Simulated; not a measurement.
Born–Oppenheimer molecular dynamics of Cl₂H₂OSn (6 atoms, charge 0, multiplicity 1). It starts at the highest image of a converged band. Of that band: Neighbouring images differ by up to 1.6 eV, so the band resolves the path poorly. A vibrational analysis at the climbing image gives one clearly imaginary mode, 1151i cm⁻¹: a first-order saddle point.

These are results of an electronic-structure code, RKS CAM-B3LYP-D4/def2-SVP, not measurements.

```
ensemble                      : NVE (velocity Verlet)
time step                     : 0.5 fs
steps asked                   : 200
starting velocities drawn for : 100 K
seed                          : 7460
```

First frame:

```xyz
6
Properties=species:S:1:pos:R:3
Sn -0.346 -0.063 0.550
H 0.980 -0.014 1.707
Cl 2.231 0.162 0.350
O -1.114 1.484 -0.376
H -1.345 1.308 -1.300
Cl -0.914 -1.875 -0.835
```

Problem. What does the run give?

Solution. The run went to its last step.

- steps done: 200
- time covered: 100 fs
- mean temperature over the second half: 2667 K
- spread of the potential energy over the second half: 30.9 meV per atom
- mean potential energy of the second half above the start: -221.4 meV per atom

The conserved energy stayed within 1.1 meV per atom of its start (net change -0.95 meV per atom), so the integration is sound. The kinetic energy rose, since the run started high on the potential surface and went downhill. It ends in pieces (ClH + ClHOSn), so much of that is their flight and rotation, not heat. A run of 0.1 ps of so small a system gives no equilibrium averages. The orbitals stay closed-shell, which can raise the energy where a bond breaks towards radicals; this wasn't checked here.

Problem. What happens to the structure?

Solution. Between its relaxed ends the band would form H2–O4 and break Sn1–H2. These pairs go: H2–O4 3.31 → 3.60 Å, Sn1–H2 1.76 → 3.48 Å. In the last frame they stand neither as before nor as after the step (other bonds may differ from the relaxed reactants and products). Also parted: Sn1–Cl3 2.59 → 4.29 Å. Also joined: H2–Cl3 1.85 → 1.30 Å. It ends as ClH + ClHOSn. Pairs count as bonded within 1.25 times the sum of covalent radii (0.12 Å more for H–H). Another seed would give other details.

Problem. How do temperature and energy run in time?

Solution. 
```
time (fs)  T (K)  potential energy less start (eV)  conserved less start (meV/atom)
        0    100                             0.000                             0.00
        8     93                             0.004                             0.03
       16   1253                            -0.599                            -0.53
       24   1236                            -0.586                             0.23
       32   2210                            -1.094                            -0.52
       40   2592                            -1.292                            -0.67
       48   2010                            -0.986                             0.19
       56   2678                            -1.337                            -0.71
       64   3062                            -1.536                            -0.77
       72   2264                            -1.118                             0.26
       80   3083                            -1.548                            -0.86
       88   3196                            -1.606                            -0.84
       96   2109                            -1.037                             0.24
```

The run took 8.3 min on 2 threads of Arm Neoverse V1 (shared host), peak memory 0.22 GiB.
